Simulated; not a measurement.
Results of a calculation; reference values are marked as such.
Polarisability of the mendelevium ion Md+, [Rn] 5f13 7s1, at imaginary frequency. Code: a radial shooting solver on a logarithmic mesh with Libxc functionals. Model: scalar-relativistic Kohn-Sham, LB94 model potential, spin-unpolarised, spherical densities, finite nucleus; Fermi nuclear charge, rms radius 5.89 fm (estimated from 0.836 A^(1/3) + 0.57 fm). Response by self-consistent Sternheimer equations with the Hartree and adiabatic LDA kernel, the relativistic mass of each level held fixed and spin-orbit coupling left out.

w (hartree),alpha1(iw) (bohr^3)
0.00266,31.73
0.0143,31.63
0.0360,31.08
0.0697,29.46
0.118,26.16
0.186,21.35
0.280,16.18
0.413,11.82
0.605,8.570
0.892,6.165
1.35,4.241
2.12,2.639
3.59,1.387
6.94,0.5434
17.5,0.1219

Static values: alpha1 = 31.73 bohr^3 (4.702 angstrom^3; uncoupled 54.52). C6 = 253.3, triple-dipole C9 = 5177 atomic units. One-pole (London) frequency 4 C6 / (3 alpha1^2) = 0.335 hartree, against 0.532 for minus the highest occupied eigenvalue.

Timing: the run behind this took 2.2 s (wall time) on one thread (processor not recorded).
